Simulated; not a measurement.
Born–Oppenheimer molecular dynamics of F2GeH4 (7 atoms, charge 0, multiplicity 1). It starts at the highest image of a converged band. Of that band: Neighbouring images differ by up to 1.8 eV, so the band resolves the path poorly. A vibrational analysis at the climbing image gives one clearly imaginary mode, 1031i cm⁻¹: a first-order saddle point.

Method: RKS B3LYP/def2-SVP.

```yaml
ensemble: NVE (velocity Verlet)
time_step: 0.5 fs
steps_asked: 200
starting_velocities_drawn_for: 100 K
seed: 9956
```

First frame:

```xyz
7
Properties=species:S:1:pos:R:3
Ge -0.193 -0.016 -0.080
H -0.061 0.853 1.504
H 1.222 -0.588 0.053
H -0.535 1.278 -0.826
F -0.983 -1.226 -1.075
F -1.530 -0.610 1.362
H -0.866 0.203 1.752
```

Task: What does the run give?

Result: The run went to its last step.

```yaml
steps_done: 200
time_covered: 100 fs
mean_temperature_over_the_second_half: 2390 K
spread_of_the_potential_energy_over_the_second_half: 31.7 meV per atom
mean_potential_energy_of_the_second_half_above_the_start: -211.4 meV per atom
```

The conserved energy stayed within 0.15 meV per atom of its start (net change -0.003 meV per atom), so the integration is sound. The kinetic energy rose, since the run started high on the potential surface and went downhill. It ends in pieces (F2GeH2 + H2), so much of that is their flight and rotation, not heat. A run of 0.1 ps of so small a system gives no equilibrium averages. The orbitals stay closed-shell, which can raise the energy where a bond breaks towards radicals; this wasn't checked here.

Task: What happens to the structure?

Result: Between its relaxed ends the band would form Ge1–F6, H2–H7 and break Ge1–H2, F6–H7. These pairs go: Ge1–F6 2.05 → 1.60 Å, H2–H7 1.06 → 0.74 Å, Ge1–H2 1.81 → 9.43 Å, F6–H7 1.12 → 9.31 Å. In the last frame they stand as after the step (other bonds may differ from the relaxed reactants and products). It ends as F2GeH2 + H2. Pairs count as bonded within 1.25 times the sum of covalent radii (0.12 Å more for H–H). Another seed would give other details.

Task: How do temperature and energy run in time?

Result: 
```
time (fs)  T (K)  potential energy less start (eV)  conserved less start (meV/atom)
        0    100                             0.000                             0.00
        5     55                             0.029                             0.02
       10     46                             0.035                             0.02
       15     92                             0.005                             0.01
       20    277                            -0.114                             0.06
       25   1031                            -0.602                             0.01
       30   2044                            -1.257                            -0.07
       35   2694                            -1.677                            -0.05
       40   2792                            -1.740                            -0.03
       45   2194                            -1.354                            -0.01
       50   2275                            -1.405                            -0.01
       55   2949                            -1.842                            -0.04
       60   2815                            -1.755                            -0.04
       65   2327                            -1.440                            -0.02
       70   2036                            -1.251                             0.04
       75   2035                            -1.251                             0.01
       80   2307                            -1.427                            -0.04
       85   2692                            -1.675                            -0.02
       90   2628                            -1.634                            -0.06
       95   1939                            -1.189                            -0.01
      100   2096                            -1.290                             0.00
```

Time of the run: 6.7 min on 1 thread of Arm Neoverse V2, on a shared host, peak memory 0.18 GiB.
